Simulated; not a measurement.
Results of a calculation; reference values are marked as such.
Rb2+, configuration [Ar] 3d10 4s2 4p5.

Code: a radial shooting solver on a logarithmic mesh with Libxc functionals. Model: scalar-relativistic Kohn-Sham, HCTH/407, spin-polarised, spherical densities, point nucleus; open shells are filled with parallel spins first (spin-orbit coupling, left out, can overturn this in heavy ions).

Energy parts (hartree):
total: -2981.99841
kinetic: 3053.69997
electron-nucleus: -7161.17893
Hartree: 1227.69850
exchange-correlation: -102.21796

Orbitals (lengths in bohr, moments of r in powers of bohr; <r^-3> diverges for s and p1/2; r(max) is where P^2 peaks; r(90%) holds 90 % of the orbital's charge):
1s up: occ. 1; eigenvalue (hartree) -553.0211; <r^4> 0.00001237; r(90%) 0.0721; r(max) 0.02630
1s down: occ. 1; eigenvalue (hartree) -553.0171; <r^4> 0.00001237; r(90%) 0.0721; r(max) 0.02630
2s up: occ. 1; eigenvalue (hartree) -74.66188; <r^4> 0.002400; r(90%) 0.275; r(max) 0.1496
2s down: occ. 1; eigenvalue (hartree) -74.65937; <r^4> 0.002399; r(90%) 0.275; r(max) 0.1496
2p up: occ. 3; eigenvalue (hartree) -66.33488; <r^4> 0.001729; r(90%) 0.253; <r^-3> 1645; r(max) 0.1196
2p down: occ. 3; eigenvalue (hartree) -66.33075; <r^4> 0.001728; r(90%) 0.253; <r^-3> 1645; r(max) 0.1196
3s up: occ. 1; eigenvalue (hartree) -11.75144; <r^4> 0.1404; r(90%) 0.757; r(max) 0.4507
3s down: occ. 1; eigenvalue (hartree) -11.74774; <r^4> 0.1402; r(90%) 0.757; r(max) 0.4508
3p up: occ. 3; eigenvalue (hartree) -9.07097; <r^4> 0.1638; r(90%) 0.787; <r^-3> 250.3; r(max) 0.4460
3p down: occ. 3; eigenvalue (hartree) -9.06655; <r^4> 0.1633; r(90%) 0.787; <r^-3> 250.3; r(max) 0.4461
3d up: occ. 5; eigenvalue (hartree) -4.62880; <r^4> 0.2319; r(90%) 0.850; <r^-3> 31.20; r(max) 0.3920
3d down: occ. 5; eigenvalue (hartree) -4.62296; <r^4> 0.2295; r(90%) 0.849; <r^-3> 31.23; r(max) 0.3921
4s up: occ. 1; eigenvalue (hartree) -1.88846; <r^4> 7.923; r(90%) 2.07; r(max) 1.250
4s down: occ. 1; eigenvalue (hartree) -1.84166; <r^4> 8.089; r(90%) 2.08; r(max) 1.247
4p up: occ. 3; eigenvalue (hartree) -1.27418; <r^4> 14.53; r(90%) 2.41; <r^-3> 27.26; r(max) 1.393
4p down: occ. 2; eigenvalue (hartree) -1.23006; <r^4> 15.41; r(90%) 2.45; <r^-3> 26.93; r(max) 1.395

The highest occupied level is 4p down at -33.472 eV. Summed over all electrons, <r^2> = 25.83 bohr^2, which gives a Langevin (diamagnetic) susceptibility term of -20.5 x 10^-6 cm^3/mol. Spin moment in Bohr magnetons: 1.

Time and hardware: the calculation behind this took 0.19 s of wall time on one thread of AMD EPYC 7R43. The host was shared with other jobs, which can slow a run.
